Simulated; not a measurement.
Values are calculated unless marked as measured or tabulated.
Kinetic energies: the exact non-interacting value of the Kohn-Sham orbitals and orbital-free approximations, in hartree. Species: Zn [Ar] 3d10 4s2; No2+ [Rn] 5f14. Code: a radial shooting solver on a logarithmic mesh with Libxc functionals. Model: non-relativistic Kohn-Sham, exchange-only PBE, spin-polarised, spherical densities, point nucleus. Every spin shell is full or empty, so the densities are truly spherical. Functionals are evaluated on that one density, not self-consistently.

| functional | Zn | No2+ |
|---|---|---|
| exact | 1777.78 | 32787.4 |
| Thomas-Fermi | 1664.8 | 31392 |
| von Weizsacker | 877.36 | 10692 |
| TF + vW | 2542.1 | 42083 |
| APBEK | 1777.4 | 32806 |
| Perdew 92 | 1762.5 | 32582 |
| Thakkar | 1767.9 | 32513 |
| Pearson | 1754.8 | 32538 |
| LKT | 2192.6 | 37552 |
| PG1 | 2106.2 | 36493 |
| Ernzerhof | 1769.1 | 32640 |

Cost: of two timed runs behind this, the shorter needed 0.2 s of wall time and the longer 0.36 s, on one thread (processor not recorded).
